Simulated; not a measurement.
Nudged elastic band run: F₅H₂OTa

input.yaml

```yaml
crystal:
  periodic: [false, false, false]
  atoms:
    - { symbol: Ta, position_ang: [-0.000282, 0.050499, 0.100697] }
    - { symbol: F, position_ang: [1.809713, 0.532397, 0.272383] }
    - { symbol: F, position_ang: [-0.227225, 0.361093, 1.944134] }
    - { symbol: F, position_ang: [0.341636, -0.481199, -1.673723] }
    - { symbol: F, position_ang: [-0.820362, 1.629386, -0.396747] }
    - { symbol: F, position_ang: [-1.421124, -1.180256, 0.163896] }
    - { symbol: O, position_ang: [0.99951, -1.873385, 0.704901] }
    - { symbol: H, position_ang: [0.546889, -2.701858, 0.812214] }
    - { symbol: H, position_ang: [1.932043, -1.964777, 0.862248] }
basis:
  gaussian: { orbitals: def2-SVP }
hamiltonian:
  xc: hf
neb:
  order_check: false
  images: 5
  f_tol: 0.03
  max_iterations: 60
  final_atoms:
    - { symbol: Ta, position_ang: [-0.22276421, -0.51375169, 0.1216087] }
    - { symbol: F, position_ang: [2.08626091, -0.02645952, 0.32438885] }
    - { symbol: F, position_ang: [0.12954177, -0.04425681, 1.92831876] }
    - { symbol: F, position_ang: [0.33633961, -0.68899005, -1.65860847] }
    - { symbol: F, position_ang: [-0.23072466, 1.35348108, -0.18110882] }
    - { symbol: F, position_ang: [-2.05620931, -0.71974593, 0.04932564] }
    - { symbol: O, position_ang: [0.23959465, -2.28513217, 0.47968221] }
    - { symbol: H, position_ang: [0.62868356, -3.12911856, 0.62570498] }
    - { symbol: H, position_ang: [2.2500757, 0.42587364, 1.10069114] }
  initial_path:
    images:
      - { positions_ang: [[-0.000282, 0.050499, 0.100697], [1.809713, 0.532397, 0.272383], [-0.227225, 0.361093, 1.944134], [0.341636, -0.481199, -1.673723], [-0.820362, 1.629386, -0.396747], [-1.421124, -1.180256, 0.163896], [0.99951, -1.873385, 0.704901], [0.546889, -2.701858, 0.812214], [1.932043, -1.964777, 0.862248]] }
      - { positions_ang: [[0.00844846, 0.03079982, 0.05294043], [1.97365376, 0.34604673, 0.21406534], [-0.18214715, 0.26062509, 1.92362667], [0.27569407, -0.34642812, -1.77173447], [-0.85370973, 1.64270543, -0.31784607], [-1.26544048, -1.34392325, 0.09472656], [0.88821027, -1.86065008, 0.88220947], [0.40051043, -2.68039713, 0.86870874], [1.91557839, -1.67687849, 0.84330634]] }
      - { positions_ang: [[0.01717891, 0.01110064, 0.00518386], [2.13759451, 0.15969645, 0.15574769], [-0.13706931, 0.16015718, 1.90311933], [0.20975213, -0.21165724, -1.86974595], [-0.88705747, 1.65602486, -0.23894514], [-1.10975695, -1.50759049, 0.02555712], [0.77691054, -1.84791517, 1.05951793], [0.25413186, -2.65893626, 0.92520347], [1.89911378, -1.38897998, 0.82436469]] }
      - { positions_ang: [[0.02590937, -0.00859854, -0.04257271], [2.30153527, -0.02665382, 0.09743003], [-0.09199146, 0.05968927, 1.882612], [0.1438102, -0.07688635, -1.96775742], [-0.9204052, 1.66934429, -0.16004421], [-0.95407343, -1.67125774, -0.04361231], [0.66561081, -1.83518025, 1.2368264], [0.10775329, -2.63747539, 0.98169821], [1.88264917, -1.10108147, 0.80542303]] }
      - { positions_ang: [[-0.05698183, -0.17698292, 0.01215442], [2.22977715, -0.02658906, 0.17308297], [-0.01814705, 0.02504058, 1.89784759], [0.20798667, -0.28092092, -1.86470777], [-0.69051169, 1.56405656, -0.16706574], [-1.32145206, -1.35408713, -0.012633], [0.52360542, -1.98516422, 0.984445], [0.28139671, -2.80135645, 0.8630338], [2.00512468, -0.59209643, 0.90384573]] }
      - { positions_ang: [[-0.13987302, -0.34536731, 0.06688156], [2.15801903, -0.02652429, 0.24873591], [0.05569736, -0.00960812, 1.91308317], [0.27216314, -0.48495549, -1.76165812], [-0.46061817, 1.45876882, -0.17408728], [-1.68883068, -1.03691653, 0.01834632], [0.38160003, -2.13514819, 0.7320636], [0.45504013, -2.9652375, 0.74436939], [2.12760019, -0.08311139, 1.00226844]] }
      - { positions_ang: [[-0.22276421, -0.51375169, 0.1216087], [2.08626091, -0.02645952, 0.32438885], [0.12954177, -0.04425681, 1.92831876], [0.33633961, -0.68899005, -1.65860847], [-0.23072466, 1.35348108, -0.18110882], [-2.05620931, -0.71974593, 0.04932564], [0.23959465, -2.28513217, 0.47968221], [0.62868356, -3.12911856, 0.62570498], [2.2500757, 0.42587364, 1.10069114]] }
```

Command:

```bash
$ dft run input.yaml --threads 2 --pin off --max-ram 3072MiB --backend cpu --events-out ev --progress --plain --runs-dir out
```

Output, in part (warnings, iteration lines, the closing report on the highest movable image, with atoms numbered from 0):

```
NEB end point (image 0): max|allowed force component| = 2.339e-2 eV/Å (the criterion of neb.relax_end_points is 1.000e-2)
NEB end point (image 6): max|allowed force component| = 1.640e-2 eV/Å (the criterion of neb.relax_end_points is 1.000e-2)
NEB iter   1: max|band force component| = 1.885e1 eV/Å  barrier→ = 7.1070 eV  barrier← = 6.0905 eV  Δτ_max = 0.2000 Å  (295 SCF iters)
NEB iter   2: max|band force component| = 3.973e0 eV/Å  barrier→ = 5.1026 eV  barrier← = 4.0861 eV  Δτ_max = 0.2000 Å  (208 SCF iters)
NEB iter   3: max|band force component| = 3.104e0 eV/Å  barrier→ = 3.0700 eV  barrier← = 2.0535 eV  Δτ_max = 0.1756 Å  (196 SCF iters)
NEB iter   4: max|band force component| = 1.736e0 eV/Å  barrier→ = 2.4231 eV  barrier← = 1.4066 eV  Δτ_max = 0.1935 Å  (195 SCF iters)
NEB iter   5: max|band force component| = 1.149e0 eV/Å  barrier→ = 1.8830 eV  barrier← = 0.8665 eV  Δτ_max = 0.2000 Å  (204 SCF iters)
NEB iter   6: max|band force component| = 8.854e0 eV/Å  barrier→ = 2.1259 eV  barrier← = 1.1094 eV  Δτ_max = 0.1016 Å  (206 SCF iters)
NEB iter   7: max|band force component| = 1.020e0 eV/Å  barrier→ = 1.6266 eV  barrier← = 0.6101 eV  Δτ_max = 0.1985 Å  (191 SCF iters)
NEB iter   8: max|band force component| = 3.973e0 eV/Å  barrier→ = 1.8222 eV  barrier← = 0.8056 eV  Δτ_max = 0.1013 Å  (202 SCF iters)
NEB iter   9: max|band force component| = 7.090e-1 eV/Å  barrier→ = 1.6132 eV  barrier← = 0.5967 eV  Δτ_max = 0.1443 Å  (191 SCF iters)
NEB iter  10: max|band force component| = 4.107e-1 eV/Å  barrier→ = 1.5741 eV  barrier← = 0.5576 eV  CI = image 2  Δτ_max = 0.0926 Å  (193 SCF iters)
NEB iter  11: max|band force component| = 3.890e-1 eV/Å  barrier→ = 1.5684 eV  barrier← = 0.5519 eV  CI = image 2  Δτ_max = 0.0466 Å  (195 SCF iters)
NEB iter  12: max|band force component| = 3.329e-1 eV/Å  barrier→ = 1.5657 eV  barrier← = 0.5492 eV  CI = image 2  Δτ_max = 0.0469 Å  (194 SCF iters)
NEB iter  13: max|band force component| = 1.303e-1 eV/Å  barrier→ = 1.5548 eV  barrier← = 0.5383 eV  CI = image 2  Δτ_max = 0.0939 Å  (197 SCF iters)
NEB iter  14: max|band force component| = 1.501e-1 eV/Å  barrier→ = 1.5415 eV  barrier← = 0.5249 eV  CI = image 2  Δτ_max = 0.0942 Å  (197 SCF iters)
NEB iter  15: max|band force component| = 2.408e-1 eV/Å  barrier→ = 1.5350 eV  barrier← = 0.5185 eV  CI = image 2  Δτ_max = 0.0468 Å  (195 SCF iters)
NEB iter  16: max|band force component| = 1.124e-1 eV/Å  barrier→ = 1.5312 eV  barrier← = 0.5147 eV  CI = image 2  Δτ_max = 0.0932 Å  (198 SCF iters)
NEB iter  17: max|band force component| = 2.690e-1 eV/Å  barrier→ = 1.5293 eV  barrier← = 0.5128 eV  CI = image 2  Δτ_max = 0.0468 Å  (195 SCF iters)
NEB iter  18: max|band force component| = 1.048e-1 eV/Å  barrier→ = 1.5283 eV  barrier← = 0.5118 eV  CI = image 2  Δτ_max = 0.0934 Å  (198 SCF iters)
NEB iter  19: max|band force component| = 9.883e-2 eV/Å  barrier→ = 1.5279 eV  barrier← = 0.5114 eV  CI = image 2  Δτ_max = 0.0944 Å  (198 SCF iters)
NEB iter  20: max|band force component| = 1.547e-1 eV/Å  barrier→ = 1.5275 eV  barrier← = 0.5110 eV  CI = image 2  Δτ_max = 0.0466 Å  (199 SCF iters)
NEB iter  21: max|band force component| = 1.079e-1 eV/Å  barrier→ = 1.5271 eV  barrier← = 0.5106 eV  CI = image 2  Δτ_max = 0.0928 Å  (199 SCF iters)
NEB iter  22: max|band force component| = 1.327e-1 eV/Å  barrier→ = 1.5267 eV  barrier← = 0.5102 eV  CI = image 2  Δτ_max = 0.0923 Å  (197 SCF iters)
NEB iter  23: max|band force component| = 2.158e-1 eV/Å  barrier→ = 1.5260 eV  barrier← = 0.5095 eV  CI = image 2  Δτ_max = 0.0465 Å  (197 SCF iters)
NEB iter  24: max|band force component| = 1.421e-1 eV/Å  barrier→ = 1.5252 eV  barrier← = 0.5087 eV  CI = image 2  Δτ_max = 0.0467 Å  (197 SCF iters)
NEB iter  25: max|band force component| = 2.157e-1 eV/Å  barrier→ = 1.5245 eV  barrier← = 0.5080 eV  CI = image 2  Δτ_max = 0.0234 Å  (196 SCF iters)
NEB iter  26: max|band force component| = 1.204e-1 eV/Å  barrier→ = 1.5240 eV  barrier← = 0.5075 eV  CI = image 2  Δτ_max = 0.0469 Å  (199 SCF iters)
NEB iter  27: max|band force component| = 1.334e-1 eV/Å  barrier→ = 1.5235 eV  barrier← = 0.5070 eV  CI = image 2  Δτ_max = 0.0235 Å  (196 SCF iters)
NEB iter  28: max|band force component| = 1.510e-1 eV/Å  barrier→ = 1.5232 eV  barrier← = 0.5067 eV  CI = image 2  Δτ_max = 0.0467 Å  (198 SCF iters)
NEB iter  29: max|band force component| = 1.433e-1 eV/Å  barrier→ = 1.5231 eV  barrier← = 0.5065 eV  CI = image 2  Δτ_max = 0.0937 Å  (195 SCF iters)
NEB iter  30: max|band force component| = 1.410e-1 eV/Å  barrier→ = 1.5230 eV  barrier← = 0.5065 eV  CI = image 2  Δτ_max = 0.0469 Å  (194 SCF iters)
NEB iter  31: max|band force component| = 5.780e-2 eV/Å  barrier→ = 1.5230 eV  barrier← = 0.5065 eV  CI = image 2  Δτ_max = 0.0939 Å  (196 SCF iters)
NEB iter  32: max|band force component| = 2.481e-1 eV/Å  barrier→ = 1.5229 eV  barrier← = 0.5064 eV  CI = image 2  Δτ_max = 0.0469 Å  (194 SCF iters)
NEB iter  33: max|band force component| = 1.707e-1 eV/Å  barrier→ = 1.5229 eV  barrier← = 0.5064 eV  CI = image 2  Δτ_max = 0.0466 Å  (197 SCF iters)
NEB iter  34: max|band force component| = 1.835e-1 eV/Å  barrier→ = 1.5229 eV  barrier← = 0.5064 eV  CI = image 2  Δτ_max = 0.0233 Å  (196 SCF iters)
NEB iter  35: max|band force component| = 3.522e-2 eV/Å  barrier→ = 1.5229 eV  barrier← = 0.5064 eV  CI = image 2  Δτ_max = 0.0467 Å  (199 SCF iters)
NEB iter  36: max|band force component| = 6.123e-2 eV/Å  barrier→ = 1.5229 eV  barrier← = 0.5064 eV  CI = image 2  Δτ_max = 0.0233 Å  (197 SCF iters)
NEB iter  37: max|band force component| = 1.161e-2 eV/Å  barrier→ = 1.5229 eV  barrier← = 0.5064 eV  CI = image 2  Δτ_max = 0.0000 Å  (539 SCF iters)
Total energy: -17128.25931312 eV, -629.4519198059 hartree
Atom 0 at    -0.164573    -0.247769     0.089631 Å, force    -0.000163     0.000026    -0.000090 eV/Å
Atom 1 at     1.939473     0.065871     0.381952 Å, force    -0.000010     0.000364     0.000170 eV/Å
Atom 2 at    -0.384616    -0.012767     1.943400 Å, force     0.000204    -0.000192     0.000002 eV/Å
Atom 3 at     0.264392    -0.553067    -1.706525 Å, force    -0.000099     0.000171    -0.000049 eV/Å
Atom 4 at    -0.367658     1.570665    -0.197914 Å, force     0.000027    -0.000008    -0.000203 eV/Å
Atom 5 at    -1.844504    -0.991472    -0.085763 Å, force     0.000016    -0.000007    -0.000029 eV/Å
Atom 6 at     0.971804    -1.884512     0.570657 Å, force    -0.000003     0.000101     0.000232 eV/Å
Atom 7 at     0.866773    -2.576441     1.209091 Å, force     0.000002    -0.000017     0.000069 eV/Å
Atom 8 at     1.879708    -0.998608     0.585474 Å, force     0.000025    -0.000437    -0.000101 eV/Å
Dipole moment:     0.216238    -0.607937     0.336944 e Å
```

The forces met the threshold. The profile has 2 maxima (images 2, 5) with wells between them (image 4): this band takes more than one step, which may be the mechanism or a detour left from its start path. Neighbouring images differ by up to 1.4 eV, so the band resolves the path poorly. A vibrational analysis at the climbing image gives one clearly imaginary mode, 1178i cm⁻¹: a first-order saddle point. The orbitals stay closed-shell, which can raise the energy where a bond breaks towards radicals; this wasn't checked here.

Final band (atoms are numbered from 1 in the order of the input):

| image | path coordinate (Å) | energy (kJ/mol) | O7–H9 (Å) | F2–H9 (Å) |
| --- | --- | --- | --- | --- |
| 0 | 0.00 | 0.0 | 0.95 | 2.57 |
| 1 | 0.85 | 14.9 | 0.96 | 2.03 |
| 2 | 1.70 | 146.9 | 1.27 | 1.09 |
| 3 | 2.91 | 108.9 | 2.67 | 0.91 |
| 4 | 4.11 | 99.2 | 3.47 | 0.91 |
| 5 | 5.32 | 110.8 | 2.76 | 0.91 |
| 6 | 6.52 | 98.1 | 3.43 | 0.91 |

Time of the run: 12 min on 2 threads of Arm Neoverse N1, with other jobs on the host, peak memory 0.3 GiB.
